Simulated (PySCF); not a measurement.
The PySCF input:
```python
from pyscf import gto, scf, tdscf

mol = gto.M(
    atom='''
C    -0.014757    0.011163   -1.162762
C     0.003475   -0.002628    0.273792
N     0.017974   -0.013596    1.416241
H    -0.009997    1.041350   -1.516885
H     0.865048   -0.506705   -1.542852
H    -0.913176   -0.490678   -1.520130
''',
    basis='6-31g',
    charge=0,
    spin=0,
    verbose=4,
)

mf = scf.RHF(mol)
mf.kernel()
td = mf.TDA()
td.nstates = 5
td.kernel()
td.analyze()
```

Question: What dipole moment does HF/6-31G, TDA (PySCF) give?

Answer: 4.08 D

Question: Predict the total energy from HF/6-31G, TDA.

Answer: -131.8645 Eh

Question: Give the excitation energies found at the level HF/6-31G, TDA.

Answer: 7.69, 8.22, 8.22, 10.65, 10.65 eV
